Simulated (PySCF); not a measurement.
Intended: HAlI$_{2}$O (SMILES [OH][Al]([I])[I]), singlet, at a GFN2-xTB geometry (such geometries of metal compounds can be far from the true shape) (all electrons, no relativity), CASSCF(10,9)/STO-3G in PySCF.

Input for PySCF:
```python
from pyscf import gto, scf, mcscf
import numpy

mol = gto.M(
    atom='''
Al    0.72779501   -0.18221417    0.49166286
I    -1.18319245   -1.80917164    0.47208599
I     0.64164226    1.94475668   -0.83793092
O     2.05254920   -0.51388584    1.38660226
H     2.82043130   -0.70613640    1.90534601
''',
    basis='sto-3g',
    verbose=3,
)

mf = scf.RHF(mol)
mf.kernel()
mc = mcscf.CASSCF(mf, 70, 10)
mc.fix_spin_(ss=0.0)
mc.kernel()
occ = numpy.linalg.eigvalsh(mc.fcisolver.make_rdm1(mc.ci, mc.ncas, mc.nelecas))[::-1]
ss = mc.fcisolver.spin_square(mc.ci, mc.ncas, mc.nelecas)[0]
print('natural occupations', occ.round(4), ' <S^2>', round(ss, 4))
```

It wrote (shortened):

```
converged SCF energy = -14014.9847008993
Traceback (most recent call last):
  File "input.py", line 20, in <module>
  File "site-packages/pyscf/mcscf/mc1step.py", line 870, in kernel
  File "site-packages/pyscf/mcscf/casci.py", line 878, in check_sanity
AssertionError
```

### Question
What went wrong, and how is it mended?

### Answer
The active space reaches past the basis. The run stops with an error: `AssertionError`. Mend: 9 orbitals.
```diff
 mf.kernel()
-mc = mcscf.CASSCF(mf, 70, 10)
+mc = mcscf.CASSCF(mf, 9, 10)
 mc.fix_spin_(ss=0.0)
```
The mended run converges to -14015.03234 Eh.
